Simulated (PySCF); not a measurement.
C$_{3}$H$_{8}$AlN (SMILES CC#N.[CH3][AlH2]), singlet, geometry from GFN2-xTB (such geometries of metal compounds can be far from the true shape), atoms displaced at random by about 0.08 Å a coordinate; PBE0/STO-3G, gradient (PySCF).

Input for PySCF:
```python
from pyscf import gto, scf, dft

mol = gto.M(
    atom='''
Al   -1.315058    0.367067    0.054423
H    -1.721782   -0.888748    1.095352
H    -1.712046    0.366916   -1.398313
C    -1.358326    2.037459    0.994726
H    -1.795057    2.193230    1.857251
H    -1.730687    2.847618    0.497298
H    -0.160478    2.640029    1.224524
C     2.134162   -1.983286   -0.899261
C     1.264986   -0.902515   -0.335392
N     0.483256   -0.194966    0.017847
H     3.192145   -1.901182   -0.612692
H     2.131175   -1.938638   -2.105488
H     1.820019   -3.013593   -0.411749
''',
    basis='sto-3g',
    charge=0,
    spin=0,
    verbose=4,
)

mf = dft.RKS(mol)
mf.xc = 'pbe0'
mf.grids.level = 0
mf.kernel()
g = mf.nuc_grad_method()
g.grid_response = False
grad = g.kernel()
```

What the program printed (banner, timings and long lists left out):

```
PySCF version 2.14.0

[INPUT] verbose = 4
[INPUT] num. atoms = 13
[INPUT] num. electrons = 46
[INPUT] charge = 0
[INPUT] spin (= nelec alpha-beta = 2S) = 0
[INPUT] symmetry False subgroup None
[INPUT] Mole.unit = angstrom
[INPUT] Symbol           X                Y                Z      unit          X                Y                Z       unit  Magmom
[INPUT]  1 Al    -1.315058000000   0.367067000000   0.054423000000 AA   -2.485099457918   0.693656099366   0.102844564877 Bohr   0.0
[INPUT]  2 H     -1.721782000000  -0.888748000000   1.095352000000 AA   -3.253696426206  -1.679490313755   2.069915289995 Bohr   0.0
[INPUT]  3 H     -1.712046000000   0.366916000000  -1.398313000000 AA   -3.235298052657   0.693370750721  -2.642428606419 Bohr   0.0
[INPUT]  4 C     -1.358326000000   2.037459000000   0.994726000000 AA   -2.566864127876   3.850239500030   1.879759708984 Bohr   0.0
[INPUT]  5 H     -1.795057000000   2.193230000000   1.857251000000 AA   -3.392166107983   4.144604028180   3.509695734575 Bohr   0.0
[INPUT]  6 H     -1.730687000000   2.847618000000   0.497298000000 AA   -3.270524437345   5.381218127382   0.939757022294 Bohr   0.0
[INPUT]  7 H     -0.160478000000   2.640029000000   1.224524000000 AA   -0.303259469018   4.988931770909   2.314014992957 Bohr   0.0
[INPUT]  8 C      2.134162000000  -1.983286000000  -0.899261000000 AA    4.032981685454  -3.747867366684  -1.699357004503 Bohr   0.0
[INPUT]  9 C      1.264986000000  -0.902515000000  -0.335392000000 AA    2.390477091409  -1.705506173312  -0.633799024370 Bohr   0.0
[INPUT] 10 N      0.483256000000  -0.194966000000   0.017847000000 AA    0.913221488053  -0.368432343602   0.033725942145 Bohr   0.0
[INPUT] 11 H      3.192145000000  -1.901182000000  -0.612692000000 AA    6.032279799900  -3.592713292953  -1.157820078712 Bohr   0.0
[INPUT] 12 H      2.131175000000  -1.938638000000  -2.105488000000 AA    4.027337073520  -3.663494874675  -3.978795678558 Bohr   0.0
[INPUT] 13 H      1.820019000000  -3.013593000000  -0.411749000000 AA    3.439337451505  -5.694865420906  -0.778092842064 Bohr   0.0

nuclear repulsion = 193.729056836173
number of shells = 25
number of NR pGTOs = 111
number of NR cGTOs = 37
basis = sto-3g
ecp = {}

******** <class 'pyscf.dft.rks.RKS'> ********
method = RKS
initial guess = minao
damping factor = 0
level_shift factor = 0
DIIS = <class 'pyscf.scf.diis.CDIIS'>
diis_start_cycle = 1
diis_space = 8
diis_damp = 0
SCF conv_tol = 1e-09
SCF conv_tol_grad = None
SCF max_cycles = 50
direct_scf = True
direct_scf_tol = 1e-13
XC library pyscf.dft.libxc version 7.1.2
    S. Lehtola, C. Steigemann, M. J. T. Oliveira, and M. A. L. Marques,  SoftwareX 7, 1–5 (2018)
XC functionals = pbe0
    C. Adamo and V. Barone,  J. Chem. Phys. 110, 6158 (1999)
    M. Ernzerhof and G. E. Scuseria,  J. Chem. Phys. 110, 5029 (1999)
radial grids:
    Treutler-Ahlrichs [JCP 102, 346 (1995); DOI:10.1063/1.469408] (M4) radial grids

becke partition: Becke, JCP 88, 2547 (1988); DOI:10.1063/1.454033
pruning grids: <function nwchem_prune>
grids dens level: 0
symmetrized grids: False
atomic radii adjust function: <function treutler_atomic_radii_adjust>
small_rho_cutoff = 0
Set gradient conv threshold to 3.16228e-05
Initial guess from minao.
tot grids = 10904
init E= -411.035038702774
  HOMO = -0.310493451326127  LUMO = -0.00742329635855155  gap/eV = 8.24696
cycle= 1 E= -410.723431462967  delta_E= 0.312  |g|= 0.641  |ddm|= 4.29
  HOMO = -0.0735518818700628  LUMO = 0.0644023853999924  gap/eV = 3.75393
cycle= 2 E= -410.452282981921  delta_E= 0.271  |g|= 1.22  |ddm|= 1.94
  HOMO = -0.13112515093904  LUMO = 0.0510974035487599  gap/eV = 4.95853
cycle= 3 E= -410.849902403215  delta_E= -0.398  |g|= 0.131  |ddm|= 1.23
  HOMO = -0.145251703762986  LUMO = 0.0585506053797493  gap/eV = 5.54574
cycle= 4 E= -410.85492712136  delta_E= -0.00502  |g|= 0.0301  |ddm|= 0.193
  HOMO = -0.148561480291344  LUMO = 0.0598354310759258  gap/eV = 5.67077
cycle= 5 E= -410.855185756775  delta_E= -0.000259  |g|= 0.00468  |ddm|= 0.0404
  HOMO = -0.148289463825794  LUMO = 0.0595516488906066  gap/eV = 5.65564
cycle= 6 E= -410.855194053001  delta_E= -8.3e-06  |g|= 0.000576  |ddm|= 0.0084
  HOMO = -0.148182188935838  LUMO = 0.0596792596381528  gap/eV = 5.65620
cycle= 7 E= -410.855194165755  delta_E= -1.13e-07  |g|= 0.000143  |ddm|= 0.00103
  HOMO = -0.148165507307256  LUMO = 0.0596478363498527  gap/eV = 5.65489
cycle= 8 E= -410.855194171826  delta_E= -6.07e-09  |g|= 3.98e-05  |ddm|= 0.000217
  HOMO = -0.14816654879869  LUMO = 0.0596430304544846  gap/eV = 5.65479
cycle= 9 E= -410.855194172306  delta_E= -4.8e-10  |g|= 5.52e-06  |ddm|= 5.73e-05
  HOMO = -0.148167887480946  LUMO = 0.0596453859835059  gap/eV = 5.65489
Extra cycle  E= -410.855194172315  delta_E= -8.87e-12  |g|= 4.47e-06  |ddm|= 1.79e-05
converged SCF energy = -410.855194172315

******** <class 'pyscf.grad.rks.Gradients'> for <class 'pyscf.dft.rks.RKS'> ********
unit = Eh/Bohr
grid_response = False
--------------- RKS gradients ---------------
         x                y                z
0 Al     0.0393170783     0.0241533430    -0.0565228315
1 H    -0.0098304664    -0.0364205898     0.0386720721
2 H    -0.0042644244     0.0027179685    -0.0006905085
3 C    -0.1749715808    -0.0153749353     0.0582218098
4 H     0.0546376774     0.0065600297    -0.1216665593
5 H     0.0347044806    -0.0498626303     0.0578587383
6 H     0.0854495190     0.0605436726     0.0159489860
7 C     0.0013741124     0.0364302296     0.0281071185
8 C    -0.1795339145     0.1671049056     0.0839711017
9 N     0.1545698494    -0.1488466517    -0.0653469728
10 H    -0.0031663330    -0.0127529293    -0.0044782652
11 H     0.0096253920     0.0082103488    -0.0658899088
12 H    -0.0033457458    -0.0432555437     0.0323058336
----------------------------------------------
```
